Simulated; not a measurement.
Species: Bk38+. Configuration: [Kr] 4d10 4f13. Calculated with a radial shooting solver on a logarithmic mesh with Libxc functionals: Dirac Kohn-Sham, LB94 model potential, spin-unpolarised, spherical densities, finite nucleus; open shells fill j = l - 1/2 first; Fermi nuclear charge, rms radius 5.82 fm (estimated from 0.836 A^(1/3) + 0.57 fm).

Normalised radial functions P(r) = r R(r) (large component), r in bohr:

| r | 4s1/2 | 4p1/2 | 4d5/2 |
|---|---|---|---|
| 0.001208 | 0.3903 | 0.0861 | 0.0001 |
| 0.001362 | 0.4167 | 0.0958 | 0.0001 |
| 0.001535 | 0.4436 | 0.1068 | 0.0001 |
| 0.001731 | 0.4707 | 0.1192 | 0.0002 |
| 0.001952 | 0.4976 | 0.1332 | 0.0003 |
| 0.0022 | 0.5239 | 0.1491 | 0.0004 |
| 0.002481 | 0.5488 | 0.1671 | 0.0006 |
| 0.00282 | 0.5731 | 0.1889 | 0.0008 |
| 0.003179 | 0.5928 | 0.2122 | 0.0012 |
| 0.003585 | 0.6082 | 0.2385 | 0.0016 |
| 0.004042 | 0.6182 | 0.2682 | 0.0023 |
| 0.004557 | 0.6212 | 0.3016 | 0.0032 |
| 0.005138 | 0.6156 | 0.3391 | 0.0045 |
| 0.005793 | 0.5995 | 0.3810 | 0.0062 |
| 0.006531 | 0.5712 | 0.4273 | 0.0086 |
| 0.007364 | 0.5285 | 0.4781 | 0.0119 |
| 0.00837 | 0.4653 | 0.5369 | 0.0167 |
| 0.009437 | 0.3876 | 0.5959 | 0.0230 |
| 0.01064 | 0.2912 | 0.6575 | 0.0314 |
| 0.012 | 0.1757 | 0.7200 | 0.0426 |
| 0.01353 | 0.0420 | 0.7811 | 0.0577 |
| 0.01525 | -0.1074 | 0.8375 | 0.0775 |
| 0.0172 | -0.2681 | 0.8849 | 0.1034 |
| 0.01939 | -0.4334 | 0.9179 | 0.1370 |
| 0.02186 | -0.5940 | 0.9302 | 0.1799 |
| 0.02484 | -0.7465 | 0.9121 | 0.2380 |
| 0.02801 | -0.8566 | 0.8578 | 0.3059 |
| 0.03158 | -0.9185 | 0.7599 | 0.3881 |
| 0.03561 | -0.9161 | 0.6124 | 0.4854 |
| 0.04015 | -0.8353 | 0.4125 | 0.5972 |
| 0.04527 | -0.6675 | 0.1623 | 0.7210 |
| 0.05104 | -0.4122 | -0.1296 | 0.8517 |
| 0.05755 | -0.0812 | -0.4460 | 0.9808 |
| 0.06489 | 0.2993 | -0.7602 | 1.0962 |
| 0.07375 | 0.7127 | -1.0534 | 1.1860 |
| 0.08315 | 1.0498 | -1.2454 | 1.2190 |
| 0.09375 | 1.2758 | -1.3146 | 1.1818 |
| 0.1057 | 1.3337 | -1.2266 | 1.0558 |
| 0.1192 | 1.1839 | -0.9633 | 0.8286 |
| 0.1344 | 0.8169 | -0.5313 | 0.4981 |
| 0.1515 | 0.2630 | 0.0325 | 0.0770 |
| 0.1708 | -0.4067 | 0.6622 | -0.4048 |
| 0.1926 | -1.0898 | 1.2712 | -0.9016 |
| 0.2189 | -1.7076 | 1.7972 | -1.3851 |
| 0.2468 | -2.0844 | 2.0991 | -1.7361 |
| 0.2783 | -2.2137 | 2.1794 | -1.9434 |
| 0.3138 | -2.1002 | 2.0471 | -1.9848 |
| 0.3538 | -1.7984 | 1.7512 | -1.8658 |
| 0.3989 | -1.3935 | 1.3653 | -1.6177 |
| 0.4497 | -0.9746 | 0.9669 | -1.2909 |
| 0.5071 | -0.6116 | 0.6179 | -0.9431 |
| 0.5717 | -0.3413 | 0.3531 | -0.6257 |
| 0.6498 | -0.1588 | 0.1696 | -0.3591 |
| 0.7326 | -0.0668 | 0.0739 | -0.1887 |
| 0.826 | -0.0239 | 0.0276 | -0.0867 |
| 0.9314 | -0.0072 | 0.0087 | -0.0343 |
| 1.05 | -0.0018 | 0.0022 | -0.0115 |

4s1/2: eigenvalue -2947.0 eV, 3 radial nodes at r = 0.0140, 0.0591, 0.159 bohr, <r> = 0.290 bohr, 90 % of the charge inside 0.415 bohr. 4p1/2: eigenvalue -2773.1 eV, 2 radial nodes at r = 0.0485, 0.151 bohr, <r> = 0.286 bohr, 90 % of the charge inside 0.415 bohr. 4d5/2: eigenvalue -2107.8 eV, 1 radial node at r = 0.155 bohr, <r> = 0.324 bohr, 90 % of the charge inside 0.476 bohr.

Cost: the run behind this needed 0.16 s of wall time on one thread (processor not recorded).
